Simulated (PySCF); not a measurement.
# How methods differ on the ionisation energy of Md⁵⁹⁺

Md⁵⁹⁺ [Kr] 4d6 [4d3/2^4 4d5/2^2, M_J = 4] → Md⁶⁰⁺ [Kr] 4d5 [4d3/2^4 4d5/2^1, M_J = 5/2], as a difference of total energies. All numbers are calculated (PySCF 2.14, the two-component X2C-1e Hamiltonian, in an even-tempered Gaussian basis (16 s from 10 bohr⁻², ratio 2.8; 14 p from 13 bohr⁻², ratio 2.8; 9 d from 13 bohr⁻², ratio 2.8; 3 f from 53 bohr⁻², ratio 3)). Correlated levels: [Ar] 3d10 frozen; the 88 highest virtual spinors dropped. "Screened" scales the spin-orbit matrix elements by Boettger's factors to mimic the two-electron term; Breit and QED terms are absent.

```json
{"method": "GHF (spin-free)", "ionisation energy (eV)": "3872.5"}
{"method": "GMP2 (spin-free)", "ionisation energy (eV)": "3872.9"}
{"method": "GHF (screened spin-orbit)", "ionisation energy (eV)": "3843.4"}
{"method": "GMP2 (screened spin-orbit)", "ionisation energy (eV)": "3843.0"}
```

Breit and QED terms and the two-electron picture change are absent.

The spin-free rows relax to the high-spin LS determinant and lack the spin-orbit shift.

The labels give the starting determinants; with spin-orbit coupling the two ends relaxed to ⟨J²⟩ = 20.00, ⟨L²⟩ = 14.11, ⟨S²⟩ = 2.93 and ⟨J²⟩ = 8.75, ⟨L²⟩ = 7.47, ⟨S²⟩ = 2.84.

For comparison: 3845 ± 7 eV (theoretical estimate listed by NIST; NIST Atomic Spectra Database, ionization energies).
